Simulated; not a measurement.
A CCSD(T) single point on CH₄F₂O₂Si (`O[C@@H](F)[Si@H](O)F`).

```yaml
crystal:
  periodic: [false, false, false]
  atoms:
    - {symbol: O, position_ang: [-1.269314, -0.451869, 1.142946]}
    - {symbol: C, position_ang: [-0.836725, -0.595139, -0.162726]}
    - {symbol: F, position_ang: [-1.847209, -0.227280, -1.050275]}
    - {symbol: Si, position_ang: [0.699088, 0.474120, -0.504271]}
    - {symbol: O, position_ang: [2.025013, -0.174993, 0.177864]}
    - {symbol: F, position_ang: [0.320702, 1.864986, 0.196031]}
    - {symbol: H, position_ang: [-1.330807, 0.488093, 1.350220]}
    - {symbol: H, position_ang: [-0.665873, -1.665913, -0.310088]}
    - {symbol: H, position_ang: [1.006613, 0.715948, -1.923153]}
    - {symbol: H, position_ang: [1.981512, -0.479155, 1.086353]}
basis:
  gaussian: {orbitals: def2-SVP}
correlation: {method: ccsd_t}
```

```sh
$ dft run in.yaml --threads 4 --pin off --events-out ev --progress --plain
```

Log, shortened:

```
Functional definition: HF
1033 factors; integrals over basis functions are off by at most 1.3e-3 eV
mean field evaluation 1: about -18429.3184 eV, gradient 4.8e1 eV
mean field evaluation 2: about -18429.3878 eV, gradient 4.8e1 eV
mean field evaluation 4: about -18433.7913 eV, gradient 3.3e0 eV
mean field evaluation 8: about -18433.8343 eV, gradient 1.9e-1 eV
mean field evaluation 16: about -18433.7469 eV, gradient 5.2e-1 eV
mean field -18433.83439290 eV, -677.4309190374 hartree, gradient 8.5e-6 eV, S^2 0.000000; 0 other end points of the search recorded, 0 dependent functions left out
10 core orbitals not correlated: weight in the atoms' cores, before any rotation towards them, 1.000 or more for the frozen orbitals, at most 0.000 for the correlated occupied ones
reference -18433.83439290 eV, -677.4309190374 hartree; 19, 19 occupied and 79, 79 virtual orbitals, 1033 factors
second order -26.31527813 eV of doubles, -0.00000000 eV of singles
cycle   1  -26.50197788 eV  change   -1.9e-1 eV  update   1.1e-1
cycle   2  -27.06299983 eV  change   -5.6e-1 eV  update   3.1e-2
cycle   3  -27.21717365 eV  change   -1.5e-1 eV  update   1.6e-2
cycle   4  -27.20889838 eV  change    8.3e-3 eV  update   3.3e-3
cycle   5  -27.20687604 eV  change    2.0e-3 eV  update   1.5e-3
cycle   6  -27.20759990 eV  change   -7.2e-4 eV  update   4.9e-4
cycle   7  -27.20737578 eV  change    2.2e-4 eV  update   1.7e-4
cycle   8  -27.20724868 eV  change    1.3e-4 eV  update   5.3e-5
cycle   9  -27.20726445 eV  change   -1.6e-5 eV  update   1.9e-5
perturbative correction -0.55514865 eV, -0.0204013368 hartree
Total energy: -18461.59680600 eV, -678.4511689008 hartree
```

It took 4.9 s on 4 threads of a server CPU on a shared host, with 0.58 GiB of host memory at the peak.

Correlation energy per correlated electron: -0.731 eV. T1 diagnostic: 0.0120.

Hardware for the timed runs behind this: 4 threads of Arm Neoverse V1 (where recorded). Some machines were shared with other jobs. The program was a development build.
